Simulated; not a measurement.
Reactions of C₃H₇NOSi, SMILES `N=CC(O)=C[SiH3]`.

Program: an electronic-structure code. Geometries: PBE0-D4/def2-TZVP. ΔE: electronic, gas phase. CCSD(T)/CBS is the MP2 limit (def2-TZVPP, def2-QZVPP) plus CCSD(T) − MP2 in def2-TZVPP, frozen cores. This one scheme is used for every species. Double bonds are as drawn, so ΔE can hold a change between cis and trans. DFT in def2-TZVPP. For As, Ge outer-core shells are correlated without core-valence functions, which leaves a few kJ/mol of doubt a bond. Scalar relativity is left out up to krypton. One conformer a species, not always the lowest.

```
                                                                        reaction  CCSD(T)/CBS(def2) (kJ/mol)
                         `N=CC(O)=C[SiH3]` + `C=CS` → `C=CS[SiH3]` + `C=C(O)C=N`                         -78
                           `N=CC(O)=C[SiH3]` + `NBO` → `N=COBN` + `O/C=C/[SiH3]`                           8
      `N=CC(O)=C[SiH3]` + `C1[SiH2][AsH]1` → `[SiH3][As]1C[SiH2]1` + `C=C(O)C=N`                         -65
                               `N=CC(O)=C[SiH3]` + H–F → `F[SiH3]` + `C=C(O)C=N`                           ?
                         `N=CC(O)=C[SiH3]` + `N=CF` → `N=CN=CF` + `O/C=C/[SiH3]`                           ?
`N=CC(O)=C[SiH3]` + `[CH3][GeH2][CH3]` → `[CH3][GeH]([CH3])[SiH3]` + `C=C(O)C=N`                         -39
                   `N=CC(O)=C[SiH3]` + `CCB(O)S` → `CCB(S)O[SiH3]` + `C=C(O)C=N`                        -109
             `N=CC(O)=C[SiH3]` + `C[SiH](N)S` → `C[SiH](S)N[SiH3]` + `C=C(O)C=N`                         -81
```

Q: Fill in the missing values. (An estimate is asked.)

A: Computed: `N=CC(O)=C[SiH3]` + H–F → `F[SiH3]` + `C=C(O)C=N`: -148.7 kJ/mol; `N=CC(O)=C[SiH3]` + `N=CF` → `N=CN=CF` + `O/C=C/[SiH3]`: +13.4 kJ/mol.

Largest T1 diagnostic: 0.014, for `N=CN=CF`.

Wall-clock times of runs on species here (2 to 15 atoms): PBE0-D4/def2-TZVPP single point (19 runs), 0.15 to 5.5 s each on 2 to 4 threads, plus one NVIDIA H100 GPU for 3 of the runs; PBE0-D4/def2-TZVP vibrational analysis (15 runs), 1.2 s to 4.2 min each on 2 to 4 threads. They ran on various AMD EPYC, Arm Neoverse and Intel Xeon processors (where recorded). Some hosts and some GPUs were shared, so the times are rough. The program was a development build.
